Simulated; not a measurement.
Ionisation ladder of thorium, from Th XLV to Th LXVI. Each ion is in the ground configuration listed by NIST, and IE = E(next ion) - E(this ion). Method: scalar-relativistic Kohn-Sham, PBEsol, spin-polarised, spherical densities, finite nucleus; open shells are filled with parallel spins first (spin-orbit coupling, left out, can overturn this in heavy ions); Fermi nuclear charge, rms radius 5.7848 fm; computed with a radial shooting solver on a logarithmic mesh with Libxc functionals.

| species | configuration | IE, Delta-SCF (eV) | -e(HOMO) (eV) | HOMO | IE, NIST (eV) | kind | error (eV) |
|---|---|---|---|---|---|---|---|
| Th XLV | [Kr] 4d10 | 2411.0 | 2378.9 | 4d | 2390 | theory | +21.0 |
| Th XLVI | [Kr] 4d9 | 2479.1 | 2446.8 | 4d down | 2455 | theory | +24.1 |
| Th XLVII | [Kr] 4d8 | 2547.5 | 2515.1 | 4d down | 2524 | theory | +23.5 |
| Th XLVIII | [Kr] 4d7 | 2616.3 | 2583.7 | 4d down | 2598 | theory | +18.3 |
| Th XLIX | [Kr] 4d6 | 2685.3 | 2652.6 | 4d down | 2669 | theory | +16.3 |
| Th L | [Kr] 4d5 | 2772.4 | 2738.8 | 4d up | 2737 | theory | +35.4 |
| Th LI | [Kr] 4d4 | 2843.7 | 2809.8 | 4d up | 2864 | theory | -20.3 |
| Th LII | [Kr] 4d3 | 2915.3 | 2881.3 | 4d up | 2935 | theory | -19.7 |
| Th LIII | [Kr] 4d2 | 2987.2 | 2953.1 | 4d up | 3013 | theory | -25.8 |
| Th LIV | [Kr] 4d1 | 3059.4 | 3025.1 | 4d up | 3086 | theory | -26.6 |
| Th LV | [Kr] | 3451.5 | 3418.6 | 4p | 3375 | theory | +76.5 |
| Th LVI | [Ar] 3d10 4s2 4p5 | 3522.2 | 3489.5 | 4p down | 3445 | theory | +77.2 |
| Th LVII | [Ar] 3d10 4s2 4p4 | 3591.8 | 3559.8 | 4p down | 3522 | theory | +69.8 |
| Th LVIII | [Ar] 3d10 4s2 4p3 | 3682.1 | 3648.4 | 4p up | 3593 | theory | +89.1 |
| Th LIX | [Ar] 3d10 4s2 4p2 | 3754.1 | 3720.7 | 4p up | 3943 | theory | -188.9 |
| Th LX | [Ar] 3d10 4s2 4p1 | 3825.0 | 3792.3 | 4p up | 4025 | theory | -200.0 |
| Th LXI | [Ar] 3d10 4s2 | 4250.2 | 4216.8 | 4s | 4230 | theory | +20.2 |
| Th LXII | [Ar] 3d10 4s1 | 4332.1 | 4298.4 | 4s up | 4313 | semi-emp. | +19.1 |
| Th LXIII | [Ar] 3d10 | 7045.0 | 6967.6 | 3d | 6972 | theory | +73.0 |
| Th LXIV | [Ar] 3d9 | 7209.4 | 7131.5 | 3d down | 7130 | theory | +79.4 |
| Th LXV | [Ar] 3d8 | 7374.7 | 7296.4 | 3d down | 7299 | theory | +75.7 |
| Th LXVI | [Ar] 3d7 | 7540.7 | 7462.1 | 3d down | 7480 | theory | +60.7 |

Reference values: NIST Atomic Spectra Database (exp. = measured, semi-emp. = semi-empirical, theory = theoretical value adopted there). The ionisation energy per charge of the ion left behind rises most, in proportion, at Th LXIII ([Ar] 3d10), from 69.873 to 111.83 eV. Open shells are spherical and high-spin; term and fine-structure splittings are not resolved. Spin-orbit splitting is averaged out at the scalar-relativistic level.

Time and hardware: 23 timed runs behind this needed 0.12 to 0.18 s of wall time each (median 0.16 s), on one thread (processor not recorded).
